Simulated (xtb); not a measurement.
xtb input (GFN1-xTB):

```bash
xtb mol.xyz --gfn 1 --opt tight --chrg 0 --uhf 1
```
mol.xyz:
```
5

C      0.74148865    -1.28653962    -0.32335225
Se    -0.21388692     0.36606753     0.09144170
H      1.78584965    -1.11162642    -0.05722648
H      0.67976908    -1.50618972    -1.38615624
H      0.35760483    -2.10924229     0.27447826
```

Output:

```
-----------------------------------------------------------
     |                   =====================                   |
     |                           x T B                           |
     |                   =====================                   |
     |                         S. Grimme                         |
     |          Mulliken Center for Theoretical Chemistry        |
     |                    University of Bonn                     |
      -----------------------------------------------------------

   xtb is free software: you can redistribute it and/or modify it under
   the terms of the GNU Lesser General Public License as published by
   the Free Software Foundation, either version 3 of the License, or
   (at your option) any later version.

   xtb is distributed in the hope that it will be useful,
   but WITHOUT ANY WARRANTY; without even the implied warranty of
   MERCHANTABILITY or FITNESS FOR A PARTICULAR PURPOSE.  See the
   GNU Lesser General Public License for more details.

   Cite this work as:
   * C. Bannwarth, E. Caldeweyher, S. Ehlert, A. Hansen, P. Pracht,
     J. Seibert, S. Spicher, S. Grimme, WIREs Comput. Mol. Sci., 2020, 11,
     e01493. DOI: 10.1002/wcms.1493

   for GFN2-xTB:
   * C. Bannwarth, S. Ehlert and S. Grimme., J. Chem. Theory Comput., 2019,
     15, 1652-1671. DOI: 10.1021/acs.jctc.8b01176
   for GFN1-xTB:
   * S. Grimme, C. Bannwarth, P. Shushkov, J. Chem. Theory Comput., 2017,
     13, 1989-2009. DOI: 10.1021/acs.jctc.7b00118
   for GFN0-xTB:
   * P. Pracht, E. Caldeweyher, S. Ehlert, S. Grimme, ChemRxiv, 2019, preprint.
     DOI: 10.26434/chemrxiv.8326202.v1
   for GFN-FF:
   * S. Spicher and S. Grimme, Angew. Chem. Int. Ed., 2020, 59, 15665-15673.
     DOI: 10.1002/anie.202004239

   for ALPB and GBSA implicit solvation:
   * S. Ehlert, M. Stahn, S. Spicher, S. Grimme, J. Chem. Theory Comput.,
     2021, 17, 4250-4261. DOI: 10.1021/acs.jctc.1c00471

   for ddCOSMO and CPCM-X implicit solvation:
   * M. Stahn, S. Ehlert, S. Grimme, J. Phys. Chem. A,
     2023, XX, XXXX-XXXX. DOI: 10.1021/acs.jpca.3c04382

   for DFT-D4:
   * E. Caldeweyher, C. Bannwarth and S. Grimme, J. Chem. Phys., 2017,
     147, 034112. DOI: 10.1063/1.4993215
   * E. Caldeweyher, S. Ehlert, A. Hansen, H. Neugebauer, S. Spicher,
     C. Bannwarth and S. Grimme, J. Chem. Phys., 2019, 150, 154122.
     DOI: 10.1063/1.5090222
   * E. Caldeweyher, J.-M. Mewes, S. Ehlert and S. Grimme, Phys. Chem. Chem. Phys.
     2020, 22, 8499-8512. DOI: 10.1039/D0CP00502A

   for sTDA-xTB:
   * S. Grimme and C. Bannwarth, J. Chem. Phys., 2016, 145, 054103.
     DOI: 10.1063/1.4959605

   in the mass-spec context:
   * V. Asgeirsson, C. Bauer and S. Grimme, Chem. Sci., 2017, 8, 4879.
[...]
 printout                       ...        0 min,  0.000 sec (  2.620%)

         :::::::::::::::::::::::::::::::::::::::::::::::::::::
         ::                     SUMMARY                     ::
         :::::::::::::::::::::::::::::::::::::::::::::::::::::
         :: total energy              -7.013638406635 Eh    ::
         :: gradient norm              0.000042028777 Eh/a0 ::
         :: HOMO-LUMO gap              5.041945393531 eV    ::
         ::.................................................::
         :: SCC energy                -7.068763163133 Eh    ::
         :: -> electrostatic           0.000082792640 Eh    ::
         :: repulsion energy           0.056058936171 Eh    ::
         :: dispersion energy         -0.000934179673 Eh    ::
         :: halogen bond corr.         0.000000000000 Eh    ::
         :: add. restraining           0.000000000000 Eh    ::
         :: total charge               0.000000000000 e     ::
         :::::::::::::::::::::::::::::::::::::::::::::::::::::

           -------------------------------------------------
          |                Property Printout                |
           -------------------------------------------------

    * Orbital Energies and Occupations

         #    Occupation            Energy/Eh            Energy/eV
      -------------------------------------------------------------
         1        2.0000           -0.8572213             -23.3262
         2        2.0000           -0.6218883             -16.9224
         3        2.0000           -0.5198539             -14.1459
         4        2.0000           -0.5198495             -14.1458
         5        2.0000           -0.4668536             -12.7037
         6        1.5002           -0.3736676             -10.1680
         7        1.4998           -0.3736663             -10.1680 (HOMO)
         8                         -0.1883782              -5.1260 (LUMO)
         9                         -0.1062151              -2.8903
        10                         -0.0644541              -1.7539
        11                         -0.0644515              -1.7538
        12                         -0.0333585              -0.9077
        13                         -0.0333583              -0.9077
        14                         -0.0118120              -0.3214
        15                         -0.0118056              -0.3212
        16                          0.2331410               6.3441
        17                          0.2939851               7.9997
        18                          0.2939941               8.0000
        19                          0.4617752              12.5655
      -------------------------------------------------------------
                  HL-Gap            0.1852881 Eh            5.0419 eV
             Fermi-level           -0.3273446 Eh           -8.9075 eV

  Mulliken/CM5 charges         n(s)   n(p)   n(d)
     1C    -0.08721 -0.23627   1.028  3.059  0.000
     2Se    0.00305 -0.00312   1.974  4.055 -0.032
     3H     0.02805  0.07979   0.972  0.000  0.000
     4H     0.02805  0.07980   0.972  0.000  0.000
     5H     0.02805  0.07980   0.972  0.000  0.000

Wiberg/Mayer (AO) data.
largest (>0.10) Wiberg bond orders for each atom

 ---------------------------------------------------------------------------
     #   Z sym  total        # sym  WBO       # sym  WBO       # sym  WBO
 ---------------------------------------------------------------------------
     1   6 C    3.980 --     2 Se   1.013     3 H    0.989     4 H    0.989
                             5 H    0.989
     2  34 Se   1.029 --     1 C    1.013
     3   1 H    0.999 --     1 C    0.989
     4   1 H    0.999 --     1 C    0.989
     5   1 H    0.999 --     1 C    0.989
 ---------------------------------------------------------------------------
Note: The following floating-point exceptions are signalling: IEEE_DENORMAL
normal termination of xtb

Topologies differ in total number of bonds
Writing topology from bond orders to xtbtopo.mol

 dipole moment from electron density (au)
     X       Y       Z
   0.1358  -0.2239  -0.0549  total (Debye):    0.680

           -------------------------------------------------
          |                Geometry Summary                 |
           -------------------------------------------------

      molecular mass/u    :       93.9939467
   center of mass at/Å    :       -0.0669021       0.0849209       0.0178596
  moments of inertia/u·Å² :        0.3150391E+01   0.5301742E+02   0.5301752E+02
rotational constants/cm⁻¹ :        0.5350965E+01   0.3179641E+00   0.3179634E+00

 * 3 selected distances

     #   Z          #   Z                                           value/Å
     1   6 C        3   1 H                                       1.0869142 (min)
     1   6 C        4   1 H                                       1.0869196
     1   6 C        5   1 H                                       1.0869196 (max)

 * 1 distinct bonds (by element types)

   Z      Z             #   av. dist./Å        max./Å        min./Å
   1 H    6 C           3     1.0869178     1.0869196     1.0869142

optimized geometry written to: xtbopt.xyz

           -------------------------------------------------
          | TOTAL ENERGY               -7.013638406635 Eh   |
          | GRADIENT NORM               0.000042028777 Eh/α |
          | HOMO-LUMO GAP               5.041945393531 eV   |
           -------------------------------------------------

------------------------------------------------------------------------
------------------------------------------------------------------------
 total:
 SCF:
 ANC optimizer:
```
